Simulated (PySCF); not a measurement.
Electron correlation in Po (polonium, neutral)

[Xe] 4f14 5d10 6s2 6p4, high-spin 3P determinant. All numbers are calculated (PySCF 2.14, a scalar-relativistic core potential, in aug-cc-pVQZ-PP with one added diffuse shell each of s, p, d, f, g type with ECP60MDF (8s8p6d4f3g, 117 functions)). Frozen: 5s2 5p6 5d10; 6 electrons correlated.

MP2 pair energies summed by pair of shells (mhartree):

| pair | energy | share (%) |
| --- | --- | --- |
| 6p-6p | -38.98 | 46.1 |
| 6s-6p | -38.17 | 45.1 |
| 6s-6s | -7.40 | 8.8 |

Total MP2 correlation energy: -84.55 mhartree.

Same-spin part -18.54 and opposite-spin part -66.01 mhartree; SCS-MP2 scales them by 1/3 and 6/5 to -85.39 mhartree.

Spin-orbit coupling is strong in this species, so the high-spin LS determinant is a model state.
